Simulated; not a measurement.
Reading a saddle point

A first-order saddle point of GaSiH₅O, singlet, PBE0-D4/def2-TZVP, with one imaginary mode of 1504i cm⁻¹:

Ga1  (-1.486, 0.927, 0.084)
Si2  (0.970, -0.573, 0.010)
O3  (-1.726, 0.235, -1.446)
H4  (-0.466, -0.257, -0.964)
H5  (-1.576, 1.700, 1.406)
H6  (2.177, -0.167, -0.760)
H7  (1.046, -2.020, 0.346)
H8  (1.061, 0.156, 1.324)
(Å)

Computed with an electronic-structure code (basis: def2-TZVPP and def2-QZVPP); correlated methods freeze the cores. Filled d shells of the heavier atoms are correlated. The def2 sets are not built for correlating such inner shells, so the correlated values are less sure here. Extrapolation: Hartree–Fock as exp(−7.88 √X), correlation as X^−2.97.

(1) Which contacts change along the imaginary mode, and what lies on either side? (A judgement: the text doesn't fix the answer.)

(2) Which side is lower, and how far does the saddle lie above each? (Judge from chemistry; the value comes from the calculation.)

T1 diagnostic: at most 0.026. The T1 diagnostic is large here, which may signal multireference character or strong orbital relaxation, so CCSD(T) is less sure.

Answers

(1) The calculation gives: The step is GaSiH₅O ([OH][GaH][SiH3]) → GaHO ([O][GaH]) + SiH₄, with the molecules in contact on both sides. Shortening one way: Si2–H4; lengthening the same way: Ga1–Si2, O3–H4.
```
   pair  one side (Å)  saddle (Å)  other side (Å)
 Si2–H4          3.56        1.76            1.51
Ga1–Si2          2.41        2.88            3.25
  O3–H4          0.96        1.44            2.91
```

(2) Computed: The side with Ga1–Si2, O3–H4 short is lower by 193.0 kJ/mol; the saddle lies 311.1 kJ/mol above it and 118.0 kJ/mol above the other (CCSD(T) at an estimated basis limit (MP2 extrapolated from triple and quadruple zeta, plus CCSD(T) − MP2 in triple zeta); electronic energies).

Labels in which every atom is bracketed show which atoms are joined, not bond orders.

For scale, one of the runs: CCSD(T)/def2-TZVPP, 191 basis functions, launched by `dft run in.yaml --threads 4 --pin off --events-out ev --progress --plain --max-ram 9574MiB`. Time: 55 s of wall clock on 4 CPU threads of an Intel Xeon; the host was shared. Peak host memory: 2 GiB.
